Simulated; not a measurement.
Reaction (formal exchange of groups at the In–C bond): `N[CH2][InH2]` + `CCc1ccccc1` → `C[CH2][InH2]` + `NCc1ccccc1`

Program: an electronic-structure code. Geometries: PBE0-D4/def2-TZVP. ΔE: electronic, gas phase. CBS: MP2 limit from def2 TZ/QZ plus the TZ coupled-cluster correction, frozen cores. DFT in def2-TZVPP. HSE06 is defined as in plane-wave codes. def2 core potentials past Kr. For In outer-core shells are correlated without core-valence functions, which leaves a few kJ/mol of doubt a bond. Each species was taken in one conformer, which may not be the lowest.

| level | ΔE (eV) |
| --- | --- |
| PBE-D4 | -0.08 |
| HSE06-D4 | -0.07 |
| BHLYP-D4 | -0.06 |
| ωB97X-V | -0.06 |
| PBE0 | -0.07 |
| HSE06 | -0.07 |
| CCSD/def2-TZVPP | -0.07 |
| HF/CBS(def2) | -0.07 |

Task: What does CCSD(T)/CBS give? (Estimate.)

Result: the program gave: -0.07 eV. The listed levels differ from it by -0.01, 0.00, 0.01, 0.01, 0.00, 0.00, 0.00, 0.00 eV.

Largest T1 diagnostic among the species: 0.012.

Leaving LDA and LC-ωPBE aside and taking each functional with its dispersion term where it has one, the values, not all of them listed here, spread over 0.02 eV, from r2SCAN-D4 to CAM-B3LYP-D4.

CCSD(T)/CBS has its own doubt, a few kJ/mol and more with outer-core shells, so smaller differences from it don't rank the levels.

Wall-clock times of runs on species here (9 to 18 atoms): BHLYP-D4/def2-TZVPP single point (4 runs), 1.9 to 7 s each on 2 to 4 threads, plus one NVIDIA H100 GPU for 2 of the runs; PBE0-D4/def2-TZVP vibrational analysis (2 runs), 91 to 93 s each on 2 to 4 threads. The processor was AMD EPYC 7R13 (where recorded). Some hosts and some GPUs were shared, so the times are rough. The program was a development build.
